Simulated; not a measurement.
Species: U35+. Configuration: [Kr] 4d10 4f11. Method: scalar-relativistic Kohn-Sham, exchange-only LDA, spin-polarised, spherical densities, point nucleus; open shells are filled with parallel spins first (spin-orbit coupling, left out, can overturn this in heavy ions); computed with a radial shooting solver on a logarithmic mesh with Libxc functionals.

Unscreened Slater integrals over Kohn-Sham orbitals (cm^-1). They are taken over the spin-up orbitals.

\begin{tabular}{lr}
integral & value \\ \hline
F0(4f,4f) & 607030 \\
F2(4f,4f) & 319550 \\
F4(4f,4f) & 207990 \\
F6(4f,4f) & 151990 \\
F0(4f,4d) & 585610 \\
F2(4f,4d) & 292480 \\
F4(4f,4d) & 190020 \\
G1(4f,4d) & 310810 \\
G3(4f,4d) & 210650 \\
G5(4f,4d) & 153620 \\
F0(4f,4p) & 591750 \\
F2(4f,4p) & 299860 \\
G2(4f,4p) & 245810 \\
G4(4f,4p) & 177970 \\
F0(4d,4d) & 575050 \\
F2(4d,4d) & 293550 \\
F4(4d,4d) & 198960 \\
F0(4d,4p) & 580130 \\
F2(4d,4p) & 297980 \\
G1(4d,4p) & 373950 \\
G3(4d,4p) & 237850 \\
F0(4p,4p) & 586650 \\
F2(4p,4p) & 306060 \\
\end{tabular}

Derived for the open shells (J is the average intra-shell exchange parameter used in DFT+U). 4f: F4/F2 = 0.651, F6/F2 = 0.476, J = (286 F2 + 195 F4 + 250 F6)/6435 = 26410 cm^-1.

The run behind this took 0.34 s of wall time on one thread (processor not recorded).
